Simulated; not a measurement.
Reactions of BClH5NSi, SMILES `BN[SiH2]Cl`.

Isolated molecules relaxed with PBE0-D4/def2-TZVP; ΔE leaves out vibrations. CBS: MP2 limit from def2 TZ/QZ plus the TZ coupled-cluster correction, frozen cores. This one scheme is used for every species. Elements past krypton have def2 core potentials. For Ge, I outer-core shells are correlated without core-valence functions, which leaves a few kJ/mol of doubt a bond. Scalar relativity is left out up to krypton. Each species was taken in one conformer, which may not be the lowest.

| reaction | HF/CBS(def2) (eV) | CCSD(T)/CBS(def2) (eV) |
| --- | --- | --- |
| `BN[SiH2]Cl` + HI → `Cl[SiH2]I` + `BN` | -0.25 | -0.35 |
| `BN[SiH2]Cl` + CH₃OH → `BN[SiH2]OC` + HCl | -0.02 | 0.01 |
| `BN[SiH2]Cl` + `C=C(N)[O][GeH3]` → `BOC(=C)N` + `Cl[SiH2][NH][GeH3]` | 0.23 | 0.20 |
| `BN[SiH2]Cl` + H–F → `BN[SiH2]F` + HCl | -0.60 | -0.43 |
| `BN[SiH2]Cl` + `OCC1CO1` → `BN[SiH2]CO` + `ClC1CO1` | 1.87 | 1.72 |
| `BN[SiH2]Cl` + `C=C` → `BN[SiH2]C=C` + HCl | 1.16 | 1.03 |
| `BN[SiH2]Cl` + CH₃OH → `CO[SiH2]Cl` + `BN` | -0.62 | -0.57 |
| `BN[SiH2]Cl` + `CCN` → `CCN[SiH2]Cl` + `BN` | -0.12 | -0.19 |
| `BN[SiH2]Cl` + H₂ → `BN[SiH3]` + HCl | 0.78 | 0.91 |
| `BN[SiH2]Cl` + `O[SiH](Cl)Cl` → `Cl[SiH2]O[SiH](Cl)Cl` + `BN` | -0.76 | -0.68 |

Largest T1 diagnostic: 0.014, for `BOC(=C)N`.

Wall times of runs on species here (2 to 13 atoms): PBE0-D4/def2-TZVP relaxation (24 runs), 0.15 to 57 s each on 2 to 4 threads, plus one NVIDIA H100 GPU for one of the runs; PBE0-D4/def2-TZVP vibrational analysis (18 runs), 0.15 s to 5 min each on 2 to 4 threads. They ran on various AMD EPYC, Arm Neoverse and Intel Xeon processors (where recorded). Some hosts and some GPUs were shared with other jobs. The program was a development build.
